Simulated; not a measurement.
`C[Si]1(F)CCO1` + NH₃ → `N[Si]1(F)CCO1` + CH₄  (ligand exchange at the Si–C bond)

Program: an electronic-structure code. Geometries: PBE0-D4/def2-TZVP. ΔE: electronic, gas phase. CBS: MP2 limit from def2 TZ/QZ plus the TZ coupled-cluster correction, frozen cores. This one scheme is used for every species. Functionals use def2-TZVPP. Each species was taken in one conformer, which may not be the lowest.

`C[Si]1(F)CCO1`:

```xyz
13

C    -0.725    1.178   -1.539
Si   -0.323   -0.317   -0.534
F    -0.571   -1.581   -1.479
C     1.180   -0.458    0.558
C     0.110   -0.582    1.666
O    -1.122   -0.446    0.909
H    -0.131    1.206   -2.455
H    -0.537    2.091   -0.970
H    -1.781    1.163   -1.823
H     1.803   -1.341    0.433
H     1.813    0.424    0.649
H     0.163    0.213    2.413
H     0.120   -1.550    2.172
```

NH₃:

```xyz
4

N     0.199   -0.002   -0.200
H    -0.701    0.283   -0.567
H     0.074   -0.917    0.215
H     0.428    0.636    0.552
```

`N[Si]1(F)CCO1`:

```xyz
12

N    -0.398    1.258    1.699
Si   -0.576    0.051    0.538
F    -2.097   -0.406    0.680
C     0.009    0.128   -1.230
C     0.851   -1.086   -0.795
O     0.532   -1.169    0.621
H    -1.177    1.651    2.197
H     0.492    1.609    2.004
H    -0.726   -0.078   -2.007
H     0.601    0.998   -1.510
H     1.928   -0.940   -0.908
H     0.560   -2.016   -1.288
```

CH₄:

```xyz
5

C     0.000    0.000    0.000
H    -0.222    0.996    0.383
H    -0.442   -0.749    0.657
H     1.080   -0.142   -0.038
H    -0.416   -0.105   -1.002
```

```csv
level,ΔE (kJ/mol)
PBE0-D4,-70.3
ωB97M-V,-73.6
SCS-MP2/def2-TZVPP,-76.3
CCSD(T)/def2-TZVPP,-73.5
```

(1) What does CCSD(T)/CBS give? (Estimate.)

Largest T1 diagnostic among the species: 0.011.

Results:

(1) The program gave: -73.6 kJ/mol. The listed levels differ from it by 3.3, 0.0, -2.7, 0.1 kJ/mol.

In def2-TZVPP, CCSD(T) changes the Hartree–Fock value by +10.4 kJ/mol (the triples alone add +1.3 kJ/mol) and MP2 changes it by +8.6 kJ/mol.

CCSD(T)/CBS has its own doubt, a few kJ/mol and more with outer-core shells, so smaller differences from it don't rank the levels.

Wall times of runs on species here (4 to 13 atoms): B97M-V/def2-TZVPP single point (2 runs), 1 to 1.2 s each on 2 threads; wB97M-V/def2-TZVPP single point (4 runs), 0.9 to 12 s each on 2 to 4 threads, plus one NVIDIA H100 GPU for one of the runs; CCSD(T)/def2-TZVPP single point (4 runs), 0.55 s to 4.3 min each on 2 to 4 threads, plus one NVIDIA H100 GPU for one of the runs; PBE0-D4/def2-TZVP relaxation (4 runs), 0.85 to 41 s each on 2 to 4 threads, plus one NVIDIA H100 GPU for one of the runs. They ran on AMD EPYC 7R13 or Arm Neoverse V2 (where recorded). Some hosts and some GPUs were shared, and the program was a development build.
